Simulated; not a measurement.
A run on CH5BGeO (`B1[CH2][GeH2][O]1`) with other settings.

```yaml
crystal:
  periodic: [false, false, false]
  atoms:
    - {symbol: B, position_ang: [-0.462168, -0.149717, 1.163940]}
    - {symbol: C, position_ang: [0.748965, -0.611587, 0.221055]}
    - {symbol: Ge, position_ang: [-0.179622, 0.549356, -1.040640]}
    - {symbol: O, position_ang: [-1.257654, 0.694138, 0.454118]}
    - {symbol: H, position_ang: [-0.702662, -0.444491, 2.301600]}
    - {symbol: H, position_ang: [0.783666, -1.671962, -0.032835]}
    - {symbol: H, position_ang: [1.746050, -0.292610, 0.527878]}
    - {symbol: H, position_ang: [-0.983369, -0.047378, -2.207569]}
    - {symbol: H, position_ang: [0.395296, 1.928050, -1.404646]}
basis:
  gaussian: {orbitals: 6-31G}
hamiltonian: {xc: {name: LC-wPBE}}
accuracy: high
```

```sh
$ dft run in.yaml --threads 2 --pin off --events-out ev --progress --plain --max-ram 4352MiB
```

Shortened log:

```
Functional definition: LC-wPBE
1514 factors; integrals over basis functions are off by at most 4.2e-9 eV
461 factors; integrals over basis functions are off by at most 2.2e-9 eV
mean field evaluation 1: about -60334.8701 eV, gradient 5.1e1 eV
mean field evaluation 2: about -60333.5130 eV, gradient 6.2e1 eV
mean field evaluation 4: about -60340.1194 eV, gradient 2.3e0 eV
mean field evaluation 8: about -60340.1156 eV, gradient 1.8e-1 eV
mean field evaluation 16: about -60340.1157 eV, gradient 2.6e-5 eV
mean field -60340.11568178 eV, -2217.4583513059 hartree, gradient 3.3e-8 eV, S^2 0.000000; 0 other end points of the search recorded, 0 dependent functions left out
reference -60340.11568178 eV, -2217.4583513059 hartree; 28, 28 occupied and 38, 38 virtual orbitals, 1514 factors
Total energy: -60340.11568178 eV, -2217.4583513059 hartree
```

Hardware: 2 threads of an Arm Neoverse V1 on a shared host. Wall time 3.6 s, peak host memory 0.2 GiB.
